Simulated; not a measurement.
Reactions of AlClH$_{6}$OSi$_{2}$, SMILES `O[SiH]([SiH3])[AlH][Cl]`.

Program: an electronic-structure code. Geometries: PBE0-D4/def2-TZVP. ΔE: electronic, gas phase. CBS: MP2 limit from def2 TZ/QZ plus the TZ coupled-cluster correction, frozen cores. This one scheme is used for every species. DFT in def2-TZVPP. For Ga, Ge outer-core shells are correlated without core-valence functions, which leaves a few kJ/mol of doubt a bond. Scalar relativity is left out up to krypton. One conformer a species, not always the lowest. Close contacts that the SMILES don't draw, and that count in the energies: O···B 1.68 Å in `BCO`.

| reaction | CCSD/CBS(def2) (eV) | r2SCAN-D4 (eV) | ωB97X-V (eV) | B2PLYP (eV) | CCSD(T)/CBS(def2) (eV) |
| --- | --- | --- | --- | --- | --- |
| `O[SiH]([SiH3])[AlH][Cl]` + `OB(S)Cl` → `[SiH3]OB(S)Cl` + `O[SiH2][AlH][Cl]` | -0.87 | -0.74 | -0.80 | -0.87 | -0.84 |
| `O[SiH]([SiH3])[AlH][Cl]` + `CO[SiH3]` → `CO[SiH](O)[SiH3]` + `[SiH3][AlH][Cl]` | -0.30 | -0.30 | -0.31 | -0.30 | -0.30 |
| `O[SiH]([SiH3])[AlH][Cl]` + `[SiH3]B1C[SiH2]1` → `[SiH3]B1C[SiH]1[SiH3]` + `O[SiH2][AlH][Cl]` | -0.10 | -0.09 | -0.09 | -0.10 | -0.10 |
| `O[SiH]([SiH3])[AlH][Cl]` + `C=C(F)S` → `C=C(F)S[SiH3]` + `O[SiH2][AlH][Cl]` | -0.59 | -0.54 | -0.57 | -0.59 | -0.59 |
| `O[SiH]([SiH3])[AlH][Cl]` + `[CH3][GeH2][SH]` → `[CH3][GeH2][AlH][Cl]` + `O[SiH]([SiH3])S` | -0.47 | -0.45 | -0.43 | -0.45 | -0.47 |
| `O[SiH]([SiH3])[AlH][Cl]` + `C=C[Si](N)(O)F` → `C=C[Si](N)(F)O[SiH3]` + `O[SiH2][AlH][Cl]` | -1.09 | -0.95 | -1.02 | -1.08 | -1.04 |
| `O[SiH]([SiH3])[AlH][Cl]` + `BC=C` → `C=[CH][AlH][Cl]` + `B[SiH](O)[SiH3]` | 0.35 | 0.36 | 0.35 | 0.37 | 0.36 |
| `O[SiH]([SiH3])[AlH][Cl]` + `BCO` → `BC[O][AlH][Cl]` + `O[SiH2][SiH3]` | -1.49 | -1.36 | -1.41 | -1.50 | -1.41 |
| `O[SiH]([SiH3])[AlH][Cl]` + `[OH][Ga]([OH])[SH]` → `[OH][Ga]([SH])[O][SiH3]` + `O[SiH2][AlH][Cl]` | -1.04 | -0.92 | -0.98 | -1.05 | -1.00 |
| `O[SiH]([SiH3])[AlH][Cl]` + `[SiH3]N[SiH3]` → `[SiH3][N]([SiH3])[AlH][Cl]` + `O[SiH2][SiH3]` | -1.10 | -1.06 | -1.06 | -1.09 | -1.10 |

Largest T1 diagnostic: 0.015, for `[SiH3]B1C[SiH]1[SiH3]`.

Wall-clock times of runs on species here (6 to 15 atoms): PBE0-D4/def2-TZVPP single point (26 runs), 1.6 to 9.5 s each on 2 to 4 threads, plus one NVIDIA H100 GPU for 2 of the runs; PBE0-D4/def2-TZVP vibrational analysis (20 runs), 49 s to 5.3 min each on 2 to 4 threads, plus one NVIDIA H100 GPU for one of the runs. They ran on various AMD EPYC, Arm Neoverse and Intel Xeon processors (where recorded). Some hosts and some GPUs were shared with other jobs. The program was a development build.
